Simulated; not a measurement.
Values are calculated unless marked as measured or tabulated.
Minus the highest occupied eigenvalue as an estimate of the ionisation energy, Cm40+ to Cm59+. The LB94 potential has the -1/r tail that LDA and GGA lack but no energy functional. Code: a radial shooting solver on a logarithmic mesh with Libxc functionals. Model: Dirac Kohn-Sham, LB94 model potential, spin-unpolarised, spherical densities, finite nucleus; open shells fill j = l - 1/2 first; Fermi nuclear charge, rms radius 5.8153 fm.

| species | configuration | HOMO | -e(HOMO) (eV) | <r> (bohr) | IE, NIST (eV) | kind |
|---|---|---|---|---|---|---|
| Cm40+ | [Kr] 4d10 4f10 | 4f7/2 | 1861.5 | 0.304 | 1810 | theory |
| Cm41+ | [Kr] 4d10 4f9 | 4f7/2 | 1934.8 | 0.301 | 1890 | theory |
| Cm42+ | [Kr] 4d10 4f8 | 4f7/2 | 2009.1 | 0.298 | 1980 | theory |
| Cm43+ | [Kr] 4d10 4f7 | 4f7/2 | 2084.5 | 0.295 | 2060 | theory |
| Cm44+ | [Kr] 4d10 4f6 | 4f5/2 | 2179.9 | 0.289 | 2160 | theory |
| Cm45+ | [Kr] 4d10 4f5 | 4f5/2 | 2258.2 | 0.286 | 2240 | theory |
| Cm46+ | [Kr] 4d10 4f4 | 4f5/2 | 2337.5 | 0.283 | 2320 | theory |
| Cm47+ | [Kr] 4d10 4f3 | 4f5/2 | 2417.9 | 0.281 | 2410 | theory |
| Cm48+ | [Kr] 4d10 4f2 | 4f5/2 | 2499.3 | 0.278 | 2490 | theory |
| Cm49+ | [Kr] 4d10 4f1 | 4f5/2 | 2581.7 | 0.276 | 2580 | theory |
| Cm50+ | [Kr] 4d10 | 4d5/2 | 2972.0 | 0.303 | 2976 | theory |
| Cm51+ | [Kr] 4d9 | 4d5/2 | 3048.3 | 0.301 | 3050 | theory |
| Cm52+ | [Kr] 4d8 | 4d5/2 | 3125.2 | 0.300 | 3125 | theory |
| Cm53+ | [Kr] 4d7 | 4d5/2 | 3202.8 | 0.298 | 3207 | theory |
| Cm54+ | [Kr] 4d6 | 4d5/2 | 3280.9 | 0.296 | 3284 | theory |
| Cm55+ | [Kr] 4d5 | 4d5/2 | 3359.7 | 0.295 | 3360 | theory |
| Cm56+ | [Kr] 4d4 | 4d3/2 | 3514.4 | 0.286 | 3515 | theory |
| Cm57+ | [Kr] 4d3 | 4d3/2 | 3596.4 | 0.284 | 3593 | theory |
| Cm58+ | [Kr] 4d2 | 4d3/2 | 3679.0 | 0.282 | 3679 | theory |
| Cm59+ | [Kr] 4d1 | 4d3/2 | 3762.2 | 0.281 | 3758 | theory |

Reference values: NIST Atomic Spectra Database (exp. = measured, semi-emp. = semi-empirical, theory = theoretical value adopted there). Spin polarisation and multiplet splitting are left out.

Beside tabulated values, note that spin-unpolarised runs miss the spin-polarisation part of the exchange energy of open shells.

Cost: 20 timed runs behind this took 0.12 to 0.16 s of wall time each (median 0.15 s), on one thread (processor not recorded).
